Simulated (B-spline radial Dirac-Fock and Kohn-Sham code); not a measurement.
**Core-level shifts of nobelium with charge state**

The computed values come from a radial B-spline solver: ΔSCF Dirac-Fock with Breit, self-energy and vacuum polarisation, finite nucleus, configuration average. Each ion is free and in its tabulated ground configuration. Electron correlation is not included.

Reference: No⁷⁴⁺, [Ar] 3d10, with 1s 154604.0 eV, 2s 34477.0 eV, 2p1/2 33537.1 eV, 2p3/2 27087.8 eV, 3s 12608.6 eV, Kα1 (K-L3) 127516.2 eV, Kβ1 (K-M3) 144021.6 eV, Lℓ (L3-M1) 14479.2 eV. Shifts from it, in eV (a dash: the subshell is empty, belongs to an open shell averaged over j, or its hole state is left out as unreliable):

```
  ion  configuration       1s      2s    2p1/2   2p3/2      3s     Kα1      Kβ1       Lℓ
No⁷⁵⁺       [Ar] 3d9   +253.3  +245.2   +248.7  +243.5  +186.9   +9.77   +75.30   +56.57
No⁷⁶⁺       [Ar] 3d8   +509.1  +492.7   +499.8  +489.2  +375.1  +19.89  +151.83  +114.05
No⁷⁷⁺       [Ar] 3d7   +767.4  +742.4   +753.3  +737.0  +564.6  +30.36  +229.58  +172.42
No⁷⁸⁺       [Ar] 3d6  +1028.3  +994.3  +1009.1  +987.1  +755.4  +41.18  +308.57  +231.68
```

Over this range K (1s) moves by +1028.3 eV and Kα1 by +41.2 eV: a line is a difference of two levels that shift in the same direction.
